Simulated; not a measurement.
Consider the hydrogenolysis of the Si–N bond: `N/C=N/[SiH2]N` + H₂ → `N/C=N/[SiH3]` + NH₃.

Computed with an electronic-structure code on PBE0-D4/def2-TZVP structures; ΔE is electronic, products minus reactants. CCSD(T)/CBS adds triple-zeta CCSD(T) − MP2 to the extrapolated MP2 energy (def2 sets, frozen cores). This one scheme is used for every species. Double bonds are as drawn, so ΔE can hold a change between cis and trans. One conformer a species, not always the lowest.

`N/C=N/[SiH2]N`:

```xyz
12

N    -1.093    0.919   -2.183
C    -0.879    0.235   -1.038
N    -0.082    0.619   -0.130
Si    0.200   -0.269    1.318
N     1.818   -0.778    1.577
H    -1.787    0.623   -2.843
H    -0.648    1.813   -2.303
H    -1.468   -0.696   -0.991
H    -0.651   -1.501    1.307
H    -0.143    0.605    2.468
H     2.509   -0.097    1.848
H     2.225   -1.472    0.970
```

H₂:

```xyz
2

H     0.202    0.196    0.245
H    -0.202   -0.196   -0.245
```

`N/C=N/[SiH3]`:

Cartesian coordinates in Å:
```
N -1.744 1.022 -0.657
C -0.817 0.151 -0.208
N 0.406 0.452 -0.058
Si 1.608 -0.631 0.509
H -2.704 0.755 -0.760
H -1.463 1.961 -0.884
H -1.244 -0.841 0.010
H 1.047 -1.987 0.815
H 2.234 -0.095 1.747
H 2.676 -0.788 -0.514
```

NH₃:

Z-matrix (Å, degrees):
```
N
H 1 1.013
H 1 1.013 2 107.1
H 1 1.013 2 107.1 3 -114.5
```

```tsv
level	ΔE (kcal/mol)
CCSD/def2-TZVPP	7.7
HF/def2-QZVPP	5.7
```

**Question.** What does CCSD(T)/CBS give? (An estimate is asked.)

**Answer.** The calculation gave: +9.1 kcal/mol. The listed levels differ from it by -1.4, -3.4 kcal/mol.

Largest T1 diagnostic among the species: 0.014.

The D4 term adds +1.7 kcal/mol with B3LYP and +0.9 kcal/mol with PBE0; it sums over pairs of atoms, weighted by their polarisabilities, and B3LYP, whose exchange is more repulsive, gets the larger term. In def2-TZVPP, CCSD(T) changes the Hartree–Fock value by +2.9 kcal/mol (the triples alone add +0.7 kcal/mol) and MP2 changes it by +4.5 kcal/mol.

B3LYP here is the variant with VWN-RPA as its local correlation; programs differ in this.

CCSD(T)/CBS has its own doubt, a few kJ/mol and more with outer-core shells, so smaller differences from it don't rank the levels.

Wall times of runs on species here (2 to 12 atoms): PBE0-D4/def2-TZVPP single point (4 runs), 0.05 to 3 s each on 2 to 4 threads; CCSD(T)/def2-QZVPP single point (2 runs), 0.15 to 10 s each on 2 threads; PBE0-D4/def2-TZVP vibrational analysis (3 runs), 0.15 to 74 s each on 2 threads; PBE0-D4/def2-TZVP relaxation (4 runs), 0.15 to 33 s each on 2 to 4 threads; CCSD(T)/def2-TZVPP single point (4 runs), 0.1 s to 3 min each on 2 to 4 threads; MP2/def2-QZVPP single point (2 runs), 14 to 23 s each on 2 to 4 threads. They ran on various AMD EPYC, Arm Neoverse and Intel Xeon processors (where recorded). Some hosts were shared with other jobs. The program was a development build.
